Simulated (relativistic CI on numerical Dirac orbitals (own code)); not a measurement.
## Level scheme of Og XIX

These numbers are calculated, not measured: Dirac-Coulomb-Breit CI, KLI orbitals optimised for each configuration, QED by a radiative potential, unscaled Slater integrals (own radial code, finite nucleus).

Configuration list (outside the closed core [Xe] 4f14 5d10): 5f14 6s2 6p6, 5f14 6s2 6p5 6d, 5f14 6s2 6p5 6f, 5f14 6s 6p6 6d, 5f13 6s2 6p6 5g, 5f14 6s2 6p5 7s, 5f13 6s2 6p6 6d, 5f14 6s2 6p5 6g, 5f14 6s2 6p5 5g, 5f14 6s 6p6 6f, 5f14 6s2 6p5 7p, 5f13 6s2 6p6 7s, 5f14 6s 6p6 6g, 5f14 6s2 6p5 7d, 5f13 6s2 6p6 7p, 5f13 6s2 6p6 6f, 5f14 6s2 6p5 8s, 5f14 6s 6p6 7s, 5f14 6p6 6d2, 5f14 6p5 6d3, 5f14 6p5 6d2 6f, 5f13 6p6 5g 6d2, 5f14 6p5 6d2 7s, 5f13 6p6 6d3. Double excitations out of closed p, d and f shells are left out; levels of such configurations are missing from the list, as are those of other unlisted configurations, and high levels can miss mixing partners. These lack a partner that the ground configuration has and come out too high: 5f14 6s2 6p5 6g, 5f14 6s2 6p5 5g, 5f14 6s2 6p5 7p, 5f13 6s2 6p6 7s, 5f14 6s2 6p5 7d.

```csv
No.,Configuration,Term,J,E (eV),%,Next component (%),Lifetime (s)
1,5f14 6s2 6p6,1S,0,0.000,100,,
2,5f14 6s2 6p5 6d,3P°,0,65.094,100,,
3,5f14 6s2 6p5 6d,3P°,1,67.285,71,28 3D°,5.39e-10
4,5f14 6s2 6p5 6d,3F°,3,68.584,56,36 1F°,8.36e-02
5,5f14 6s2 6p5 6d,3D°,2,69.185,55,18 3F°,2.56e-02
6,5f14 6s2 6p5 6d,3F°,4,77.112,100,,2.76e-04
7,5f14 6s2 6p5 6d,1D°,2,78.224,49,41 3P°,1.27e-04
8,5f14 6s2 6p5 6d,3D°,3,80.548,69,30 1F°,1.17e-04
9,5f14 6s2 6p5 6d,1P°,1,86.431,58,25 3D°,2.72e-12
10,5f14 6s2 6p5 7s,3P°,2,114.741,100,,1.16e-06
11,5f14 6s2 6p5 7s,1P°,1,116.410,66,34 3P°,3.11e-12
12,5f14 6s2 6p5 7p,3P,1,137.178,49,33 3S,6.20e-12
13,5f14 6s2 6p5 7p,3D,2,137.669,50,34 1D,6.39e-12
14,5f14 6s2 6p5 5g,3F°,2,141.832,96,1 5f14 6s2 6p5 6d 3F°,6.55e-07
15,5f14 6s2 6p5 5g,3H°,5,142.948,33,24 1H°,2.45e-06
16,5f13 6s2 6p6 6d,3P°,2,142.979,66,26 3D°,1.66e-06
17,5f14 6s2 6p5 5g,3F°,3,143.320,69,13 3G°,7.77e-07
18,5f14 6s2 6p5 5g,3H°,6,143.655,98,2 5f13 6s2 6p6 6d 3H°,1.07e-06
19,5f13 6s2 6p6 6d,3H°,5,144.970,28,24 1H°,5.28e-07
20,5f14 6s2 6p5 5g,3G°,4,145.030,44,18 3F°,9.63e-07
21,5f13 6s2 6p6 6d,3F°,3,145.366,35,34 3D°,1.19e-06
22,5f14 6s2 6p5 5g,1G°,4,145.643,59,24 3F°,8.61e-07
23,5f13 6s2 6p6 6d,3G°,4,146.182,29,19 5f14 6s2 6p5 5g 3G°,7.47e-07
24,5f14 6s2 6p5 5g,1F°,3,146.426,56,36 3G°,9.33e-07
25,5f14 6s2 6p5 5g,3G°,5,146.620,70,21 1H°,9.03e-07
26,5f13 6s2 6p6 6d,3P°,1,153.355,61,39 3D°,7.55e-09
27,5f13 6s2 6p6 6d,3H°,4,153.836,86,7 1G°,3.60e-06
28,5f13 6s2 6p6 6d,3F°,2,153.914,53,15 3D°,3.44e-07
29,5f13 6s2 6p6 6d,3H°,6,154.281,98,2 5f14 6s2 6p5 5g 3H°,1.44e-06
30,5f13 6s2 6p6 6d,1D°,2,154.666,78,12 3P°,1.10e-06
31,5f13 6s2 6p6 6d,3G°,3,155.729,45,42 3D°,2.43e-06
32,5f13 6s2 6p6 6d,3F°,4,155.979,58,39 1G°,2.10e-06
33,5f13 6s2 6p6 6d,3G°,5,156.287,83,17 1H°,2.15e-06
34,5f13 6s2 6p6 6d,1F°,3,156.294,65,26 3G°,3.12e-06
35,5f13 6s2 6p6 6d,1P°,1,156.758,74,13 5f14 6s2 6p5 6d 3D°,9.19e-12
36,5f14 6s2 6p5 6f,3D,1,156.813,99,1 5f14 6s 6p6 6d 3D,3.02e-12
37,5f14 6s2 6p5 6d,3F°,2,157.290,57,15 1D°,1.03e-07
38,5f14 6s2 6p5 6f,3D,2,158.546,72,27 3F,2.94e-12
39,5f14 6s2 6p5 6f,3G,4,159.047,55,41 1G,2.67e-12
40,5f14 6s2 6p5 6f,3F,3,160.119,60,18 3G,2.65e-12
41,5f14 6s2 6p5 6f,3G,5,160.236,100,,3.13e-12
42,5f14 6s2 6p5 6d,3D°,1,161.074,28,26 1P°,8.60e-13
43,5f14 6s2 6p5 6f,1F,3,161.274,57,32 3D,3.17e-12
44,5f13 6s2 6p6 6d,3P°,0,162.305,100,,7.63e-07
45,5f14 6s2 6p5 6f,3F,4,162.557,70,26 1G,3.13e-12
46,5f14 6s2 6p5 6f,1D,2,163.428,65,28 3F,3.64e-12
47,5f13 6s2 6p6 6d,3H°,5,164.465,49,42 1H°,4.73e-06
48,5f13 6s2 6p6 6d,3D°,1,164.578,44,30 3P°,2.15e-12
49,5f13 6s2 6p6 6d,3D°,2,164.765,42,32 3F°,2.47e-07
50,5f13 6s2 6p6 6d,3F°,3,165.318,38,21 3G°,2.08e-07
51,5f13 6s2 6p6 6d,3G°,4,166.150,53,31 1G°,5.10e-06
52,5f14 6s2 6p5 6d,3P°,2,167.346,39,33 3D°,6.26e-08
53,5f14 6s2 6p5 6d,3F°,3,168.202,35,28 1F°,6.68e-08
54,5f14 6s2 6p5 7p,1P,1,169.340,56,35 3S,3.69e-12
55,5f14 6s2 6p5 7p,3D,3,169.411,99,,3.60e-12
56,5f14 6s2 6p5 7p,3P,2,170.773,67,33 1D,3.67e-12
57,5f14 6s2 6p5 7p,1S,0,172.478,64,35 3P,4.10e-12
58,5f13 6s2 6p6 7s,3F°,4,192.586,100,,6.57e-08
59,5f13 6s2 6p6 7s,1F°,3,192.825,55,45 3F°,1.34e-08
60,5f14 6s2 6p5 7d,3P°,0,200.201,95,5 5f14 6s2 6p5 7s 3P°,5.57e-12
61,5f14 6s2 6p5 7d,3P°,1,201.236,64,32 3D°,5.58e-12
62,5f14 6s2 6p5 7d,3F°,3,201.574,52,40 1F°,5.54e-12
63,5f14 6s2 6p5 7d,3D°,2,202.205,46,17 5f13 6s2 6p6 7s 3F°,6.55e-12
64,5f13 6s2 6p6 7s,3F°,2,202.561,83,9 5f14 6s2 6p5 7d 3D°,3.25e-11
65,5f13 6s2 6p6 7s,3F°,3,202.701,54,44 1F°,3.95e-10
66,5f14 6s2 6p5 7s,3P°,0,204.340,95,5 5f14 6s2 6p5 7d 3P°,8.53e-11
67,5f14 6s2 6p5 7s,3P°,1,204.511,62,31 1P°,3.34e-12
68,5f14 6s2 6p5 7d,3F°,4,206.107,100,,1.05e-11
69,5f14 6s2 6p5 7d,1P°,1,206.535,60,20 3P°,7.64e-12
70,5f14 6s2 6p5 7d,1D°,2,206.554,50,40 3P°,1.06e-11
```

Energies count from the lowest computed level; ° marks odd parity; lifetimes are radiative, by E1, M1, E2, M2, E3 decay to levels of this space only; some are left blank where a channel outside the calculation adds to the decay or the decay crosses a small, uncertain gap.

The mean weight of the leading LS term, summed over parents, in these 70 levels is 65 %, and that of the leading jj configuration (from the same eigenvectors) 87 %, so jj coupling describes them better and the LS labels are nominal.

At this charge energies of transitions that change n are usually good to better than 1 %, and those within a shell (Δn = 0) to a few per cent.

LS names give the leading component of a level, which can be under half, so a name can repeat, a term be missing and a line seem to break the LS rules.

The run behind this needed 4.3 s of wall time on one thread of Arm Neoverse V1. The host was shared, so the time is rough.
